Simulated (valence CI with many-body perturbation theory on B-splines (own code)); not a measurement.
Missing levels of Es LXXXIV

Method: configuration interaction combined with many-body perturbation theory (CI+MBPT): six valence electrons over a frozen Dirac-Fock core [Ne], a basis of 9 s, 9 p, 8 d, 6 f, 3 g, 1 h functions for each j, with the one-electron correlation potential Σ1, the two-electron term Σ2, the three-electron term Σ3, Breit, model QED; selected CI, second order for the rest, scaled by the run's own slope (own B-spline code, finite nucleus).

No measured spectrum was set against this ion. As an estimate, large intervals hold to a few tenths of a per cent, small ones and those within an open d or f shell to about a per cent. Among the levels kept, up to 1400 cm⁻¹ of a level comes from second order outside the variational space, and about a tenth of that is noise between levels of different J, which matters for small intervals.

```
                         Level  E (eV)
    (3s^2 3p1/2^2 3p3/2^2) J=2     0.0
    (3s^2 3p1/2^2 3p3/2^2) J=0    29.1
(3s^2 3p1/2^2 3p3/2 3d3/2) J=2   344.0
(3s^2 3p1/2^2 3p3/2 3d3/2) J=3   356.9
(3s^2 3p1/2^2 3p3/2 3d3/2) J=1   357.4
(3s^2 3p1/2^2 3p3/2 3d3/2) J=0   357.8
(3s^2 3p1/2^2 3p3/2 3d5/2) J=4       ?
(3s^2 3p1/2^2 3p3/2 3d5/2) J=2   669.3
(3s^2 3p1/2^2 3p3/2 3d5/2) J=3       ?
    (3s^2 3p1/2^2 3d3/2^2) J=2   703.1
(3s^2 3p1/2^2 3p3/2 3d5/2) J=1   711.6
    (3s^2 3p1/2^2 3d3/2^2) J=0   741.0
(3s^2 3p1/2^2 3d3/2 3d5/2) J=3       ?
(3s^2 3p1/2^2 3d3/2 3d5/2) J=2  1039.4
(3s^2 3p1/2^2 3d3/2 3d5/2) J=4  1044.7
(3s^2 3p1/2^2 3d3/2 3d5/2) J=1  1048.3
    (3s^2 3p1/2^2 3d5/2^2) J=4  1356.2
    (3s^2 3p1/2^2 3d5/2^2) J=2       ?
    (3s^2 3p1/2^2 3d5/2^2) J=0       ?
      (3s^2 3p1/2 3p3/2^3) J=1       ?
```

Levels are named by their leading jj configuration (3d3/2^4 stands for four electrons in 3d with j = 3/2), which in mixed levels can hold well under half, so a name can repeat and another be missing.

Question: The levels stand in rising order. What does the calculation give for the missing energies?

Answer: (3s^2 3p1/2^2 3p3/2 3d5/2) J=4 655.9; (3s^2 3p1/2^2 3p3/2 3d5/2) J=3 694.0; (3s^2 3p1/2^2 3d3/2 3d5/2) J=3 1023.7; (3s^2 3p1/2^2 3d5/2^2) J=2 1371.0; (3s^2 3p1/2^2 3d5/2^2) J=0 1408.6; (3s^2 3p1/2 3p3/2^3) J=1 1496.1.

The calculation behind this took 12 min of wall time on one thread of Intel Xeon at 2.3 GHz. The host was shared with other jobs, which can slow a run.
